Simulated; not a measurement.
One geometry of 1-butyl-3-methylimidazolium iodide (C₈H₁₅IN₂), several levels of theory.

```yaml
crystal:
  periodic: [false, false, false]
  atoms:
    - {symbol: C, position_ang: [-3.432186, -1.303427, 0.301474]}
    - {symbol: C, position_ang: [-2.381186, -0.193895, 0.344372]}
    - {symbol: C, position_ang: [-1.698566, 0.039165, -1.006932]}
    - {symbol: C, position_ang: [-0.649232, 1.147128, -1.014807]}
    - {symbol: N, position_ang: [0.457975, 0.906600, -0.088919]}
    - {symbol: C, position_ang: [1.201642, 1.891585, 0.547559]}
    - {symbol: C, position_ang: [2.327775, 1.296155, 1.053660]}
    - {symbol: N, position_ang: [2.265718, -0.051869, 0.725278]}
    - {symbol: C, position_ang: [3.348826, -1.012600, 0.823239]}
    - {symbol: C, position_ang: [1.182017, -0.248201, -0.078274]}
    - {symbol: H, position_ang: [-4.236052, -1.071417, -0.427835]}
    - {symbol: H, position_ang: [-3.910928, -1.452608, 1.289956]}
    - {symbol: H, position_ang: [-2.983380, -2.271941, -0.002875]}
    - {symbol: H, position_ang: [-2.849017, 0.757155, 0.684341]}
    - {symbol: H, position_ang: [-1.612360, -0.436200, 1.110884]}
    - {symbol: H, position_ang: [-1.238630, -0.900589, -1.385460]}
    - {symbol: H, position_ang: [-2.457287, 0.309318, -1.772571]}
    - {symbol: H, position_ang: [-0.190746, 1.229776, -2.028574]}
    - {symbol: H, position_ang: [-1.096557, 2.121613, -0.733361]}
    - {symbol: H, position_ang: [0.861098, 2.929495, 0.596861]}
    - {symbol: H, position_ang: [3.156694, 1.713266, 1.632215]}
    - {symbol: H, position_ang: [2.967035, -1.989111, 1.179110]}
    - {symbol: H, position_ang: [4.106064, -0.640081, 1.536119]}
    - {symbol: H, position_ang: [3.791021, -1.140675, -0.191863]}
    - {symbol: H, position_ang: [0.787624, -1.231669, -0.340996]}
    - {symbol: I, position_ang: [2.282650, -0.396985, -2.752612]}
basis:
  gaussian: {orbitals: def2-TZVP, initial_orbitals: start.molden}
hamiltonian: {xc: pbe0, dispersion: d4}
scf: {omitted_lower_state_checks: [starts]}
output: {forces: true, orbitals: {seedname: orbitals}}
```

The file start.molden holds the orbitals of an earlier run on this structure, at another level or in another basis.

```sh
$ dft run in.yaml --threads 4 --pin off --events-out ev --progress --plain --max-ram 6963MiB
```

Shortened log:

```
Functional definition: PBE0
2828 factors; their error is unknown
mean field evaluation 1: about -19606.7998 eV, gradient 1.6e2 eV
mean field evaluation 2: about -19612.4539 eV, gradient 5.2e0 eV
mean field evaluation 4: about -19612.7820 eV, gradient 1.1e0 eV
mean field evaluation 8: about -19612.7833 eV, gradient 8.3e-6 eV
mean field -19612.78326185 eV, -720.7564908511 hartree, gradient 8.3e-6 eV, S^2 0.000000; 0 other end points of the search recorded, 0 dependent functions left out
reference -19612.78330710 eV, -720.7564925139 hartree; 51, 51 occupied and 399, 399 virtual orbitals, 2828 factors
Total energy: -19613.44999480 eV, -720.7809928351 hartree
Atom 0 at    -3.432186    -1.303427     0.301474 Å, force    -0.173659    -0.201208    -0.062127 eV/Å
Atom 1 at    -2.381186    -0.193895     0.344372 Å, force     0.134874     0.213806     0.256028 eV/Å
Atom 2 at    -1.698566     0.039165    -1.006932 Å, force    -0.072468    -0.203136    -0.254108 eV/Å
Atom 3 at    -0.649232     1.147128    -1.014807 Å, force     0.042964     0.219780    -0.190558 eV/Å
Atom 4 at     0.457975     0.906600    -0.088919 Å, force     0.684935    -0.437579     0.068659 eV/Å
Atom 5 at     1.201642     1.891585     0.547559 Å, force     0.369568    -0.367806     0.129403 eV/Å
Atom 6 at     2.327775     1.296155     1.053660 Å, force    -0.460524     0.086186    -0.238627 eV/Å
Atom 7 at     2.265718    -0.051869     0.725278 Å, force    -0.603162     0.270794    -0.501367 eV/Å
Atom 8 at     3.348826    -1.012600     0.823239 Å, force     0.203309    -0.200406    -0.069128 eV/Å
Atom 9 at     1.182017    -0.248201    -0.078274 Å, force    -0.058597     0.466902     0.646530 eV/Å
Atom 10 at    -4.236052    -1.071417    -0.427835 Å, force     0.395244    -0.087056     0.344319 eV/Å
Atom 11 at    -3.910928    -1.452608     1.289956 Å, force     0.251078     0.095114    -0.466019 eV/Å
Atom 12 at    -2.983380    -2.271941    -0.002875 Å, force    -0.192661     0.471554     0.146107 eV/Å
Atom 13 at    -2.849017     0.757155     0.684341 Å, force     0.196186    -0.453203    -0.177875 eV/Å
Atom 14 at    -1.612360    -0.436200     1.110884 Å, force    -0.372713     0.089243    -0.367299 eV/Å
Atom 15 at    -1.238630    -0.900589    -1.385460 Å, force    -0.202577     0.443778     0.211856 eV/Å
Atom 16 at    -2.457287     0.309318    -1.772571 Å, force     0.354463    -0.096549     0.373159 eV/Å
Atom 17 at    -0.190746     1.229776    -2.028574 Å, force    -0.255861    -0.037787     0.524416 eV/Å
Atom 18 at    -1.096557     2.121613    -0.733361 Å, force     0.217427    -0.481526    -0.110026 eV/Å
Atom 19 at     0.861098     2.929495     0.596861 Å, force     0.198930    -0.597922    -0.033266 eV/Å
Atom 20 at     3.156694     1.713266     1.632215 Å, force    -0.474314    -0.241728    -0.341272 eV/Å
Atom 21 at     2.967035    -1.989111     1.179110 Å, force     0.160838     0.513000    -0.164239 eV/Å
Atom 22 at     4.106064    -0.640081     1.536119 Å, force    -0.399208    -0.154899    -0.354476 eV/Å
Atom 23 at     3.791021    -1.140675    -0.191863 Å, force    -0.225454     0.089744     0.546887 eV/Å
Atom 24 at     0.787624    -1.231669    -0.340996 Å, force     0.282188     0.596425     0.065313 eV/Å
Atom 25 at     2.282650    -0.396985    -2.752612 Å, force    -0.000807     0.004478     0.017710 eV/Å
Dipole moment:    -0.624419     0.384466     1.710254 e Å
Checks for a lower state left out: starts
```

Run time 34 s (4 threads of Arm Neoverse V2 on a shared host), peak host memory 2.4 GiB.

First input, but with `gaussian: {orbitals: def2-SVP, initial_orbitals: start.molden}`, `hamiltonian: {xc: pbe, dispersion: d4}`, `output: {orbitals: {seedname: orbitals}}` (abridged; 4.7 s):

```
Functional definition: PBE
mean field -19598.23239877 eV, -720.2217564959 hartree, gradient 1.2e-5 eV, S^2 0.000000
Total energy: -19599.00256768 eV, -720.2500596811 hartree
Checks for a lower state left out: starts
```

As the first input, with `hamiltonian: {xc: {name: r2SCAN0}, dispersion: d4}`, `output: {orbitals: {seedname: orbitals}}` (abridged; 29 s):

```
Functional definition: r2SCAN0
mean field -19620.63602908 eV, -721.0450747241 hartree, gradient 1.9e-5 eV, S^2 0.000000
Total energy: -19620.89206196 eV, -721.0544837587 hartree
Checks for a lower state left out: starts
```

As the first input, with `hamiltonian: {xc: {name: BLYP}, dispersion: d4}`, `output: {orbitals: {seedname: orbitals}}` (abridged; 11 s):

```
Functional definition: BLYP
mean field -19619.08218206 eV, -720.9879718993 hartree, gradient 2.4e-5 eV, S^2 0.000000
Total energy: -19620.72806298 eV, -721.0484569072 hartree
Checks for a lower state left out: starts
```

As the first input, with `gaussian: {orbitals: def2-SVP, initial_orbitals: start.molden}`, `output: {orbitals: {seedname: orbitals}}` (abridged; 8.5 s):

```
Functional definition: PBE0
mean field -19600.46592578 eV, -720.3038370994 hartree, gradient 1.2e-5 eV, S^2 0.000000
Total energy: -19601.13265415 eV, -720.3283389150 hartree
Checks for a lower state left out: starts
```

Geometry: PBE-D4/def2-SVP.

In the def2 sets I takes a core potential; there is no spin–orbit coupling.
